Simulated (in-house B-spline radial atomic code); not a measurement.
Orbital energies and mean radii along the 51-electron series, configuration [Kr] 4d10 4f5. The effective charge is n√(-2ε), a non-relativistic measure. Computed with a B-spline radial code for spherical atoms: Dirac-Hartree-Fock, average of the configuration, finite nuclei.

| ion | Z | energy of 4d5/2 (Eh) | mean radius of 4d5/2 (bohr) | energy of 4f5/2 (Eh) | mean radius of 4f5/2 (bohr) | energy of 4p1/2 (Eh) | mean radius of 4p1/2 (bohr) | energy of 4p3/2 (Eh) | mean radius of 4p3/2 (bohr) | effective charge of 4d5/2 |
| --- | --- | --- | --- | --- | --- | --- | --- | --- | --- | --- |
| At34+ | 85 | -60.415 | 0.3762 | -50.394 | 0.35245 | -76.329 | 0.34705 | -70.11 | 0.37445 | 43.969 |
| Rn35+ | 86 | ? | ? | ? | ? | ? | ? | ? | ? | ? |
| Fr36+ | 87 | ? | ? | ? | ? | ? | ? | ? | ? | ? |
| Ra37+ | 88 | -69.277 | 0.35625 | -58.621 | 0.33117 | -87.352 | 0.32767 | -79.78 | 0.3557 | 47.083 |
| Ac38+ | 89 | -72.358 | 0.35006 | -61.492 | 0.32466 | -91.215 | 0.32159 | -83.141 | 0.34983 | 48.119 |
| Th39+ | 90 | -75.504 | 0.34408 | -64.426 | 0.31842 | -95.175 | 0.31567 | -86.572 | 0.34415 | 49.154 |
| Pa40+ | 91 | -78.713 | 0.33831 | -67.425 | 0.31242 | -99.234 | 0.30992 | -90.071 | 0.33864 | 50.188 |
| U41+ | 92 | -81.987 | 0.33272 | -70.488 | 0.30665 | -103.39 | 0.30432 | -93.64 | 0.33329 | 51.221 |

Task: Fill in the row of Rn35+.

Result: energy of 4d5/2 (Eh): -63.305; mean radius of 4d5/2 (bohr): 0.36931; energy of 4f5/2 (Eh): -53.072; mean radius of 4f5/2 (bohr): 0.34504; energy of 4p1/2 (Eh): -79.91; mean radius of 4p1/2 (bohr): 0.3404; energy of 4p3/2 (Eh): -73.264; mean radius of 4p3/2 (bohr): 0.368; effective charge of 4d5/2: 45.009.

Task: Fill in the row of Fr36+.

Result: energy of 4d5/2 (Eh): -66.259; mean radius of 4d5/2 (bohr): 0.36266; energy of 4f5/2 (Eh): -55.815; mean radius of 4f5/2 (bohr): 0.33795; energy of 4p1/2 (Eh): -83.584; mean radius of 4p1/2 (bohr): 0.33394; energy of 4p3/2 (Eh): -76.488; mean radius of 4p3/2 (bohr): 0.36175; effective charge of 4d5/2: 46.047.

Task: How does the screening of 4d5/2 change?

Result: Z less the effective charge goes from 41.03 at Z = 85 to 40.78 at Z = 92; as the effective charge is taken from the energy by the non-relativistic formula, relativistic binding enters this too.

Time and hardware: 8 timed runs behind this took 0.79 to 1.2 s of wall time each (median 0.93 s), on one thread (processor not recorded).
